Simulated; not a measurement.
Consider the formal exchange of groups at a Ga–F bond: `C[Se][GaH][F]` + `OC(Cl)Cl` → `C[Se][GaH][Cl]` + `OC(F)Cl`.

Program: an electronic-structure code. Geometries: PBE0-D4/def2-TZVP. ΔE: electronic, gas phase. CBS: MP2 limit from def2 TZ/QZ plus the TZ coupled-cluster correction, frozen cores. Functionals use def2-TZVPP. B3LYP here is the variant with VWN-RPA as its local correlation; programs differ in this. HSE06 is defined as in plane-wave codes. For Ga, Se outer-core shells are correlated without core-valence functions, which leaves a few kJ/mol of doubt a bond. Scalar relativity is left out up to krypton. Each species was taken in one conformer, which may not be the lowest.

`C[Se][GaH][F]`:

Cartesian coordinates in Å:
```
C 1.420 0.125 -0.013
Se 0.060 0.519 -1.374
Ga -1.795 -0.089 -0.168
F -1.391 -0.660 1.452
H 2.099 -0.618 -0.424
H 0.946 -0.254 0.889
H 1.956 1.048 0.201
H -3.294 -0.071 -0.561
```

`OC(Cl)Cl`:

Z-matrix (Å, degrees):
```
C
Cl 1 1.789
Cl 1 1.789 2 108.7
O 1 1.350 2 112.4 3 -125.1
H 1 1.085 2 107.1 3 115.5
H 4 0.965 1 109.5 2 61.5
```

`C[Se][GaH][Cl]`:

```xyz
8

C     1.282    0.049    0.654
Se    0.602   -1.117   -0.767
Ga   -1.524   -0.266   -0.979
Cl   -2.013    1.356    0.349
H     0.621    0.018    1.515
H     2.261   -0.344    0.919
H     1.375    1.067    0.287
H    -2.604   -0.761   -1.977
```

`OC(F)Cl`:

```xyz
6

O     0.007   -1.084    0.303
C     0.160    0.123   -0.274
F     1.074    0.878    0.386
Cl   -1.366    1.066   -0.302
H    -0.357   -0.971    1.190
H     0.482   -0.012   -1.304
```

| level | ΔE (kJ/mol) | difference from CCSD(T)/CBS |
| --- | --- | --- |
| LDA (SPW92) | -49.5 | -2.4 |
| PBE-D4 | -45.3 | 1.8 |
| revPBE-D4 | -42.4 | 4.7 |
| BLYP-D4 | -40.9 | 6.2 |
| r2SCAN-D4 | -50.7 | -3.6 |
| B97M-V | -52.9 | -5.8 |
| PBE0-D4 | -54.1 | -7.0 |
| B3LYP-D4 | -49.1 | -2.0 |
| r2SCAN0-D4 | -56.8 | -9.7 |
| HSE06-D4 | -54.5 | -7.4 |
| BHLYP-D4 | -59.0 | -11.9 |
| CAM-B3LYP-D4 | -51.3 | -4.2 |
| ωB97M-V | -51.8 | -4.7 |
| B2PLYP | -46.8 | 0.3 |
| PBE-QIDH | -53.8 | -6.7 |
| revPBE | -44.1 | 3.0 |
| BLYP | -40.6 | 6.5 |
| r2SCAN | -50.5 | -3.4 |
| PBE0 | -53.4 | -6.3 |
| B3LYP | -48.2 | -1.1 |
| r2SCANh | -53.0 | -5.9 |
| HSE06 | -53.7 | -6.6 |
| BHLYP | -57.1 | -10.0 |
| CAM-B3LYP | -50.3 | -3.2 |
| LC-ωPBE | -50.5 | -3.4 |
| RPA@PBE/def2-TZVPP | -47.3 | -0.2 |
| HF/def2-SVP | -83.1 | -36.0 |
| MP2/def2-SVP | -54.7 | -7.6 |
| CCSD/def2-SVP | -61.1 | -14.0 |
| CCSD(T)/def2-SVP | -59.4 | -12.3 |
| HF/def2-TZVPP | -70.1 | -23.0 |
| MP2/def2-TZVPP | -44.7 | 2.4 |
| SCS-MP2/def2-TZVPP | -45.1 | 2.0 |
| CCSD/def2-TZVPP | -53.0 | -5.9 |
| CCSD(T)/def2-TZVPP | -50.0 | -2.9 |
| HF/def2-QZVPP | -67.4 | -20.3 |
| MP2/def2-QZVPP | -42.2 | 4.9 |
| SCS-MP2/def2-QZVPP | -42.6 | 4.5 |
| HF/CBS(def2) | -67.0 | -19.9 |
| CCSD/CBS(def2) | -50.1 | -3.0 |
| CCSD(T)/CBS | -47.1 | 0 |

Largest T1 diagnostic among the species: 0.012.

From r2SCAN to r2SCAN0 (25 % exact exchange), in def2-TZVPP and without D4, ΔE moves by −6.0 kJ/mol. At CCSD(T), def2-SVP lies −12.3 kJ/mol from the extrapolated value and def2-TZVPP −2.9 kJ/mol.

CCSD(T)/CBS has its own doubt, a few kJ/mol and more with outer-core shells, so smaller differences from it don't rank the levels.

Wall-clock times of runs on species here (6 to 8 atoms): BLYP-D4/def2-TZVPP single point (4 runs), 1.2 to 2.7 s each on 2 to 4 threads; LC-wPBE/def2-TZVPP single point (4 runs), 1.6 to 4 s each on 2 to 4 threads; CAM-B3LYP-D4/def2-TZVPP single point (4 runs), 1.9 to 6.5 s each on 2 to 4 threads; CCSD(T)/def2-SVP single point (4 runs), 1.2 to 11 s each on 2 to 4 threads, plus one NVIDIA H100 GPU for one of the runs; wB97M-V/def2-TZVPP single point (4 runs), 6 to 18 s each on 2 to 4 threads; PBE0-D4/def2-TZVP vibrational analysis (4 runs), 47 s to 2.2 min each on 2 to 4 threads, plus one NVIDIA H100 GPU for one of the runs. They ran on AMD EPYC 7R13 or Arm Neoverse V2 (where recorded). Some hosts and some GPUs were shared, so the times are rough. The program was a development build.
